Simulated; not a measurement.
The same redistribution along the group O, S, Se.

Calculated with an electronic-structure code (gas phase, PBE0-D4/def2-TZVP geometries, no zero-point term in ΔE). CBS: MP2 limit from def2 TZ/QZ plus the TZ coupled-cluster correction, frozen cores. This one scheme is used for every species. DFT in def2-TZVPP. For Se outer-core shells are correlated without core-valence functions, which leaves a few kJ/mol of doubt a bond. Scalar relativity is left out up to krypton. Each species was taken in one conformer, which may not be the lowest.

| reaction | CCSD(T)/CBS(def2) (kJ/mol) |
| --- | --- |
| `[OH][Al]([F])[Cl]` + `B[SiH](C)Cl` → `C[SiH](Cl)[Al]([F])[Cl]` + `BO` | ? |
| `[F][Al]([SH])[Cl]` + `B[SiH](C)Cl` → `C[SiH](Cl)[Al]([F])[Cl]` + `BS` | -15 |
| `[F][Al]([Cl])[SeH]` + `B[SiH](C)Cl` → `C[SiH](Cl)[Al]([F])[Cl]` + `B[SeH]` | -3 |

(1) Fill in the missing values. (Best estimate.)

Largest T1 diagnostic: 0.015, for `BS`.

## Answers

(1) The calculation gave: `[OH][Al]([F])[Cl]` + `B[SiH](C)Cl` → `C[SiH](Cl)[Al]([F])[Cl]` + `BO`: -35.9 kJ/mol.

Wall-clock times of runs on species here: PBE0-D4/def2-TZVP vibrational analysis (8 runs), 8 s to 3.6 min each. They ran on 2 to 4 threads of various AMD EPYC and Arm Neoverse processors (where recorded). Some shared hosts; development build.
